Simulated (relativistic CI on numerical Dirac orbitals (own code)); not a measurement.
**Electric-dipole transitions in At LXXVIII**

Computed by Dirac-Coulomb-Breit CI, KLI orbitals optimised for each configuration, model QED (radiative potential, 1s self-energy scaled to tabulated hydrogen-like ionisation energies), unscaled Slater integrals (own radial code, finite nucleus).

Configuration list (outside the closed core 1s2): 2s2.2p4, 2s.2p5, 2p6, 2s2.2p3.3s, 2p5.3s, 2s2.2p3.3p, 2p5.3p, 2s2.2p3.3d, 2p5.3d, 2s.2p4.3s, 2s.2p4.3p, 2s.2p4.3d, 2s2.2p3.4s, 2s2.2p3.4p, 2s2.2p3.4d, 2s2.2p3.4f. Levels of other configurations are missing.

| λ vac (nm) | Lower | Upper | A (s⁻¹) | log gf | S velocity/length |
| --- | --- | --- | --- | --- | --- |
| 0.07395 | 2s2.2p4 3P_2 [1] | 2s2.2p3.4d 3D°_3 [129] | 1.49e+15 | -0.07 | 0.98 |
| 0.08139 | 2s2.2p4 1D_2 [4] | 2s2.2p3.3d 3F°_3 [166] | 2.56e+15 | 0.25 | 1.00 |
| 0.08155 | 2s2.2p4 3P_2 [1] | 2s2.2p3.3d 3P°_1 [68] | 3.22e+15 | -0.02 | 0.98 |
| 0.08159 | 2s2.2p4 3P_2 [1] | 2s2.2p3.3d 3D°_2 [67] | 3.11e+15 | 0.19 | 0.99 |
| 0.08160 | 2s2.2p4 1S_0 [2] | 2s2.2p3.3d 3D°_1 [70] | 3.29e+15 | -0.01 | 0.99 |
| 0.08161 | 2s2.2p4 3P_2 [1] | 2s2.2p3.3d 3F°_3 [66] | 2.86e+15 | 0.30 | 1.00 |
| 0.08169 | 2s.2p5 3P°_2 [5] | 2s.2p4.3d 3D_2 [196] | 3.04e+15 | 0.18 | 0.98 |
| 0.08171 | 2s.2p5 3P°_2 [5] | 2s.2p4.3d 3F_3 [195] | 2.28e+15 | 0.20 | 0.99 |
| 0.08176 | 2s.2p5 1P°_1 [6] | 2s.2p4.3d 3F_2 [200] | 3.19e+15 | 0.20 | 0.99 |
| 0.09725 | 2s2.2p4 3P_1 [3] | 2s2.2p3.3d 3P°_2 [81] | 1.70e+15 | 0.08 | 0.99 |
| 0.09736 | 2s2.2p4 1D_2 [4] | 2s2.2p3.3d 3F°_3 [82] | 1.94e+15 | 0.29 | 1.00 |
| 0.09741 | 2s2.2p4 3P_0 [7] | 2s2.2p3.3d 3D°_1 [175] | 4.94e+15 | 0.32 | 0.99 |
| 0.09744 | 2s.2p5 3P°_2 [5] | 2s.2p4.3d 3D_3 [111] | 2.41e+15 | 0.38 | 0.99 |
| 0.09758 | 2s2.2p4 3P_1 [3] | 2s2.2p3.3d 3S°_1 [78] | 2.42e+15 | 0.02 | 0.99 |
| 0.09767 | 2s2.2p4 1D_2 [4] | 2s2.2p3.3d 1D°_2 [80] | 3.42e+15 | 0.39 | 0.98 |
| 0.09768 | 2s2.2p4 3P_1 [3] | 2s2.2p3.3d 3D°_2 [77] | 3.18e+15 | 0.36 | 0.99 |
| 0.09769 | 2s2.2p4 1D_2 [4] | 2s2.2p3.3d 1F°_3 [79] | 3.01e+15 | 0.48 | 1.00 |
| 0.09769 | 2s2.2p4 3P_2 [1] | 2s2.2p3.3d 3D°_3 [25] | 4.18e+15 | 0.62 | 1.00 |
| 0.09783 | 2s2.2p4 3P_2 [1] | 2s2.2p3.3d 3D°_2 [24] | 1.86e+15 | 0.12 | 0.99 |
| 0.09799 | 2s.2p5 1P°_1 [6] | 2s.2p4.3d 1D_2 [114] | 4.33e+15 | 0.49 | 0.99 |
| 0.09813 | 2s.2p5 1P°_1 [6] | 2s.2p4.3d 1P_1 [113] | 2.87e+15 | 0.09 | 0.98 |
| 0.09814 | 2s.2p5 3P°_2 [5] | 2s.2p4.3d 3P_2 [108] | 3.41e+15 | 0.39 | 0.99 |
| 0.09815 | 2s2.2p4 1S_0 [2] | 2s2.2p3.3d 3D°_1 [26] | 2.59e+15 | 0.05 | 0.99 |
| 0.09825 | 2s.2p5 3P°_2 [5] | 2s.2p4.3d 3D_3 [107] | 2.42e+15 | 0.39 | 1.00 |
| 0.28028 | 2s2.2p3.3p 3D_3 [15] | 2s2.2p3.4d 3F°_4 [127] | 2.59e+14 | 0.44 | 0.99 |
| 0.28752 | 2s2.2p3.3d 3D°_2 [19] | 2s2.2p3.4f 3F_3 [131] | 4.17e+14 | 0.56 | 0.99 |
| 0.28798 | 2s2.2p3.3d 3F°_3 [20] | 2s2.2p3.4f 3G_4 [132] | 5.03e+14 | 0.75 | 1.00 |
| 0.29769 | 2s2.2p3.3d 3F°_4 [23] | 2s2.2p3.4f 3G_5 [136] | 5.24e+14 | 0.88 | 1.00 |
| 0.29870 | 2s2.2p3.3d 3D°_2 [24] | 2s2.2p3.4f 3F_3 [137] | 4.30e+14 | 0.61 | 0.99 |
| 0.30008 | 2s2.2p3.3d 3D°_3 [25] | 2s2.2p3.4f 3F_4 [135] | 4.69e+14 | 0.76 | 1.00 |

Terms are leading LS components. Brackets give the number of a level in order of energy, since labels repeat. The list gives strong lines, with weight on those to low levels, among the lowest 200 of 342 levels, so that lines to higher ones, which can be the strongest, are missing. Levels whose partners in the same complex of configurations lie outside the list can be far off, and so can their lines. Rates are taken at the computed energies, electric ones in the length gauge. A velocity-to-length ratio far from 1 marks an uncertain rate.

At this charge energies of transitions that change n are usually good to better than 1 %, and those within a shell (Δn = 0) to a few per cent.

LS names give the leading component of a level, which can be under half, so a name can repeat, a term be missing and a line seem to break the LS rules.

Time and hardware: the run behind this needed 0.98 s (wall time) on one thread (processor not recorded).
